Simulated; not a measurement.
Reaction (ligand exchange at a Ge–C bond): `B[CH2][GeH2][SiH3]` + CH₃NH₂ → `C[NH][GeH2][SiH3]` + `BC`

Computed with an electronic-structure code on PBE0-D4/def2-TZVP structures; ΔE is electronic, products minus reactants. CBS: MP2 limit from def2 TZ/QZ plus the TZ coupled-cluster correction, frozen cores. This one scheme is used for every species. Functionals use def2-TZVPP. B3LYP here is the variant with VWN-RPA as its local correlation; programs differ in this. For Ge outer-core shells are correlated without core-valence functions, which leaves a few kJ/mol of doubt a bond. Scalar relativity is left out up to krypton. Each species was taken in one conformer, which may not be the lowest.

```tsv
level	ΔE (kcal/mol)	difference from CCSD(T)/CBS
PBE-D4	3.7	0.8
ωB97X-V	1.3	-1.6
PBE	3.3	0.4
B3LYP	0.5	-2.4
MP2/def2-TZVPP	3.2	0.3
SCS-MP2/def2-TZVPP	1.6	-1.3
CCSD/def2-TZVPP	1.9	-1.0
HF/def2-QZVPP	-3.0	-5.9
SCS-MP2/def2-QZVPP	1.7	-1.2
MP2/CBS(def2)	3.4	0.5
CCSD(T)/CBS	2.9	0
```

Largest T1 diagnostic among the species: 0.012.

In def2-TZVPP, CCSD(T) changes the Hartree–Fock value by +5.6 kcal/mol (the triples alone add +0.8 kcal/mol) and MP2 changes it by +6.1 kcal/mol.

CCSD(T)/CBS has its own doubt, a few kJ/mol and more with outer-core shells, so smaller differences from it don't rank the levels.

Wall-clock times of runs on species here (7 to 13 atoms): PBE0-D4/def2-TZVPP single point (4 runs), 1.1 to 4.7 s each; CCSD(T)/def2-TZVPP single point (4 runs), 7 s to 4.8 min each. They ran on 2 to 4 threads of AMD EPYC 9R45 or Arm Neoverse V1 (where recorded). Some hosts were shared, so the times are rough. The program was a development build.
